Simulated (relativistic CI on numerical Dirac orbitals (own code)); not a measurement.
## Calculated levels, Rg¹⁰⁰⁺

Calculated at this level of theory: Dirac-Coulomb-Breit CI, separate exchange-only KLI orbitals for each configuration, a model potential for QED, unscaled Slater integrals (own radial code, finite nucleus).

CI space (outside the closed core [Ne]): 3s, 3p, 3d, 4s, 4p, 4d, 4f, 5s, 5p, 5d, 5f, 5g, 6s, 6p, 6d. Levels of other configurations are missing.

The lowest level is 3s ²S1/2, with 100 % of that term; Hund's rules for 3s give ²S with J = 1/2, in agreement.

| No. | Configuration | Term | J | E (10³ cm⁻¹) | % | Landé g | Lifetime (s) | jj configuration (%) |
| --- | --- | --- | --- | --- | --- | --- | --- | --- |
| 1 | 3s | ²S | 1/2 | 0 | 100 | 1.950 |  | 3s (100) |
| 2 | 3p | ²P° | 1/2 | 2432 | 100 | 0.613 | 1.12e-11 | 3p1/2 (100) |
| 3 | 3p | ²P° | 3/2 | 26037 | 100 | 1.299 | 7.62e-15 | 3p3/2 (100) |
| 4 | 3d | ²D | 3/2 | 28522 | 100 | 0.765 | 1.01e-14 | 3d3/2 (100) |
| 5 | 3d | ²D | 5/2 | 32869 | 100 | 1.168 | 4.00e-13 | 3d5/2 (100) |
| 6 | 4s | ²S | 1/2 | 74955 | 100 | 1.974 | 1.67e-15 | 4s (100) |
| 7 | 4p | ²P° | 1/2 | 75929 | 100 | 0.638 | 1.39e-15 | 4p1/2 (100) |
| 8 | 4p | ²P° | 3/2 | 85537 | 100 | 1.314 | 5.65e-15 | 4p3/2 (100) |
| 9 | 4d | ²D | 3/2 | 86474 | 100 | 0.780 | 1.80e-15 | 4d3/2 (100) |
| 10 | 4d | ²D | 5/2 | 88354 | 100 | 1.182 | 1.39e-15 | 4d5/2 (100) |
| 11 | 4f | ²F° | 5/2 | 88775 | 100 | 0.839 | 6.36e-16 | 4f5/2 (100) |
| 12 | 4f | ²F° | 7/2 | 89604 | 100 | 1.126 | 6.84e-16 | 4f7/2 (100) |
| 13 | 5s | ²S | 1/2 | 107581 | 100 | 1.985 | 2.23e-15 | 5s (100) |
| 14 | 5p | ²P° | 1/2 | 108058 | 100 | 0.649 | 1.82e-15 | 5p1/2 (100) |
| 15 | 5p | ²P° | 3/2 | 112847 | 100 | 1.322 | 6.55e-15 | 5p3/2 (100) |
| 16 | 5d | ²D | 3/2 | 113303 | 100 | 0.787 | 2.31e-15 | 5d3/2 (100) |
| 17 | 5d | ²D | 5/2 | 114271 | 100 | 1.189 | 1.90e-15 | 5d5/2 (100) |
| 18 | 5f | ²F° | 5/2 | 114483 | 100 | 0.845 | 1.20e-15 | 5f5/2 (100) |
| 19 | 5f | ²F° | 7/2 | 114911 | 100 | 1.132 | 1.30e-15 | 5f7/2 (100) |
| 20 | 5g | ²G | 7/2 | 114938 | 100 | 0.877 | 2.13e-15 | 5g7/2 (100) |
| 21 | 5g | ²G | 9/2 | 115188 | 100 | 1.100 | 2.20e-15 | 5g9/2 (100) |
| 22 | 6s | ²S | 1/2 | 124569 | 100 | 1.990 | 3.27e-15 | 6s (100) |
| 23 | 6p | ²P° | 1/2 | 124837 | 100 | 0.654 | 2.65e-15 | 6p1/2 (100) |
| 24 | 6p | ²P° | 3/2 | 127552 | 100 | 1.325 | 8.48e-15 | 6p3/2 (100) |
| 25 | 6d | ²D | 3/2 | 127809 | 100 | 0.791 | 3.27e-15 | 6d3/2 (100) |
| 26 | 6d | ²D | 5/2 | 128369 | 100 | 1.192 | 2.80e-15 | 6d5/2 (100) |

Energies count from the lowest computed level; ° marks odd parity; lifetimes are radiative, by E1, M1, E2, M2 decay to levels of this space only. Filled j subshells are mostly left out of the jj labels.

The mean weight of the leading LS term, summed over parents, in these 26 levels is 100 %, and that of the leading jj configuration (from the same eigenvectors) 100 %.

At this charge energies of transitions that change n are usually good to better than 1 %, and those within a shell (Δn = 0) to a few per cent.

The calculation behind this needed 0.52 s of wall time on one thread (processor not recorded).
